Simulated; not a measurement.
Reaction (formal exchange of groups at a Ge–O bond): `C=[CH][GeH2][OH]` + `CF` → `C=[CH][GeH2][CH2]F` + H₂O

Isolated molecules relaxed with PBE0-D4/def2-TZVP; ΔE leaves out vibrations. CCSD(T)/CBS is the MP2 limit (def2-TZVPP, def2-QZVPP) plus CCSD(T) − MP2 in def2-TZVPP, frozen cores. This one scheme is used for every species. Functionals use def2-TZVPP. B3LYP here is the variant with VWN-RPA as its local correlation; programs differ in this. For Ge outer-core shells are correlated without core-valence functions, which leaves a few kJ/mol of doubt a bond. Scalar relativity is left out up to krypton. One conformer a species, not always the lowest.

```
             level  ΔE (kcal/mol)  difference from CCSD(T)/CBS
            PBE-D4           11.5                         -0.8
         r2SCAN-D4           13.4                          1.1
           PBE0-D4           12.1                         -0.2
          B3LYP-D4           13.5                          1.2
           ωB97X-V           13.7                          1.4
           ωB97M-V           13.1                          0.8
            B2PLYP           14.4                          2.1
               PBE           12.0                         -0.3
            r2SCAN           13.6                          1.3
              PBE0           12.5                          0.2
             B3LYP           14.3                          2.0
     HF/def2-TZVPP           17.9                          5.6
    MP2/def2-TZVPP           13.5                          1.2
SCS-MP2/def2-TZVPP           14.6                          2.3
   CCSD/def2-TZVPP           13.6                          1.3
CCSD(T)/def2-TZVPP           13.2                          0.9
     HF/def2-QZVPP           18.0                          5.7
    MP2/def2-QZVPP           13.0                          0.7
SCS-MP2/def2-QZVPP           14.2                          1.9
      HF/CBS(def2)           18.1                          5.8
     MP2/CBS(def2)           12.5                          0.2
    CCSD/CBS(def2)           12.6                          0.3
       CCSD(T)/CBS           12.3                            0
```

Largest T1 diagnostic among the species: 0.012.

In def2-TZVPP, CCSD(T) changes the Hartree–Fock value by −4.7 kcal/mol (the triples alone add −0.4 kcal/mol) and MP2 changes it by −4.4 kcal/mol. The D4 term adds −0.7 kcal/mol with B3LYP and −0.5 kcal/mol with PBE0; it sums over pairs of atoms, weighted by their polarisabilities, and B3LYP, whose exchange is more repulsive, gets the larger term.

CCSD(T)/CBS has its own doubt, a few kJ/mol and more with outer-core shells, so smaller differences from it don't rank the levels.

Wall-clock times of runs on species here (3 to 12 atoms): PBE-D4/def2-TZVPP single point (4 runs), 0.25 to 2.9 s each on 2 to 4 threads; B97M-V/def2-TZVPP single point (2 runs), 0.55 to 2.6 s each on 2 threads; r2SCAN-D4/def2-TZVPP single point (4 runs), 0.45 to 5.5 s each on 2 to 4 threads; wB97M-V/def2-TZVPP single point (4 runs), 0.55 to 14 s each on 2 to 4 threads; PBE0-D4/def2-TZVP relaxation (4 runs), 0.8 to 92 s each on 2 to 4 threads; CCSD(T)/def2-TZVPP single point (4 runs), 0.3 s to 5.8 min each on 2 to 4 threads. They ran on Arm Neoverse V1 or Arm Neoverse V2 (where recorded). Some hosts were shared, and the program was a development build.
